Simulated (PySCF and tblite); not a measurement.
C7H8FN, numbered as in [NH2:1][CH2:2][c:3]1[cH:4][cH:5][cH:6][c:7]([F:8])[cH:9]1.

Search: ETKDG, MMFF94s, GFN2-xTB, 90 starts; geometries at GFN2-xTB. Free energies are PBE0-D3(BJ)/pcSseg-1 single points with GFN2-xTB rigid-rotor and vibrational terms (modes under about 100 cm⁻¹ blended into free rotors). Symmetry numbers and mirror images are counted. Conformers within 3 kcal/mol (GFN2-xTB free energy) were kept, 10 at most. GIAO shieldings: PBE0/pcSseg-1. Shifts are against TMS (¹H), TMS (¹³C), CFCl3 (¹⁹F), NH3 (¹⁵N) at the same level. Programs: PySCF with density fitting and tblite.

Torsions listed: H1–N1–C2–C3, N1–C2–C3–C4. Of a mirror pair one member is shown.

```json
{"conformer": "1", "shape": "-178°, -150°", "symmetry": "C1 (pair)", "E(GFN2) kcal/mol": "1.19", "E(DFT) kcal/mol": "0.00"}
{"conformer": "2", "shape": "-63°, -33°", "symmetry": "C1 (pair)", "E(GFN2) kcal/mol": "1.17", "E(DFT) kcal/mol": "0.17"}
{"conformer": "3", "shape": "59°, -88°", "symmetry": "C1 (pair)", "E(GFN2) kcal/mol": "0.00", "E(DFT) kcal/mol": "0.46"}
```

Question: How much do the weights at 298.15 K and the averaged shift of H4 depend on how the conformers are weighted?

Answer: 
| weighting | 1 (%) | 2 (%) | 3 (%) | δ (ppm) | rms dipole (D) |
| --- | --- | --- | --- | --- | --- |
| DFT energy with thermal terms, symmetry and mirror images (full scheme) | 48 | 35 | 17 | 7.57 | 2.48 |
| DFT energy with symmetry and mirror images | 45 | 34 | 21 | 7.56 | 2.44 |
| bare DFT energy | 45 | 34 | 21 | 7.56 | 2.44 |
| GFN2-xTB energy with symmetry and mirror images | 10 | 11 | 79 | 7.32 | 1.72 |
| GFN2-xTB free energy | 13 | 13 | 74 | 7.34 | 1.78 |
| leading conformer alone | 100 | 0 | 0 | 7.15 | 2.98 |
| equal weights | 33 | 33 | 33 | 7.56 | 2.25 |
| full scheme, search stopped after three starts | 58 | 42 | 0 | 7.65 | 2.65 |

The largest departure from the full scheme, 0.42 ppm, comes with: leading conformer alone.


¹⁵N shifts are against a computed isolated NH3 molecule, about 20 ppm from the liquid.

The calculation behind this (17 atoms in its input) took 65 s (wall time) on one thread of Intel Xeon 6975P-C. The host was shared with other jobs, which can slow a run.
